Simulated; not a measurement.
Reactions of CH8AlNSi, SMILES `C[NH][AlH][SiH3]`.

Calculated with an electronic-structure code (gas phase, PBE0-D4/def2-TZVP geometries, no zero-point term in ΔE). CBS: MP2 limit from def2 TZ/QZ plus the TZ coupled-cluster correction, frozen cores. This one scheme is used for every species. Double bonds are as drawn, so ΔE can hold a change between cis and trans. DFT in def2-TZVPP. Triplets are unrestricted, without spin–orbit coupling. def2 core potentials past Kr. For In outer-core shells are correlated without core-valence functions, which leaves a few kJ/mol of doubt a bond. Each species was taken in one conformer, which may not be the lowest.

```
                                                                                 reaction  r2SCAN-D4 (kJ/mol)  CCSD(T)/CBS(def2) (kJ/mol)
                                                    `C[NH][AlH][SiH3]` → `CN[SiH2][AlH2]`                  80                          76
                                            `C[NH][AlH][SiH3]` → `C[NH][AlH2]` + `[SiH2]`                 268                         245
      `C[NH][AlH][SiH3]` + `[NH]1[AlH][SiH2]1` → `C[N]1[AlH][SiH2]1` + `[NH2][AlH][SiH3]`                 -11                         -10
                                                   `C[NH][AlH][SiH3]` → `C[SiH](N)[AlH2]`                  -6                         -10
                                               `C[NH][AlH][SiH3]` → `N[CH]([AlH2])[SiH3]`                 130                         125
`C[NH][AlH][SiH3]` + `[CH3][In]([CH3])[OH]` → `C[NH][AlH][OH]` + `[CH3][In]([CH3])[SiH3]`                -107                        -105
                            `C[NH][AlH][SiH3]` + `O[SiH3]` → `C[NH][AlH][O][SiH3]` + SiH₄                -154                        -157
                              `C[NH][AlH][SiH3]` → `[CH2]` (triplet) + `[NH2][AlH][SiH3]`                 371                         393
                        `C[NH][AlH][SiH3]` + `B/C=C/CF` → `B/C=[CH]/[AlH][SiH3]` + `CNCF`                 105                          99
                                              `C[NH][AlH][SiH3]` → `[AlH2][SiH3]` + `C=N`                 238                         228
```

Largest T1 diagnostic: 0.015, for `[NH]1[AlH][SiH2]1`.

Wall-clock times of runs on species here (3 to 13 atoms): PBE0-D4/def2-TZVPP single point (21 runs), 0.25 to 4.2 s each; r2SCAN-D4/def2-TZVPP single point (21 runs), 0.55 to 7 s each; PBE0-D4/def2-TZVP relaxation (21 runs), 1.3 s to 1.9 min each; CCSD(T)/def2-TZVPP single point (21 runs), 0.35 s to 4.2 min each; PBE0-D4/def2-TZVP vibrational analysis (15 runs), 0.9 s to 2.9 min each. They ran on 2 to 4 threads of various AMD EPYC, Arm Neoverse and Intel Xeon processors (where recorded). Some hosts were shared with other jobs. The program was a development build.
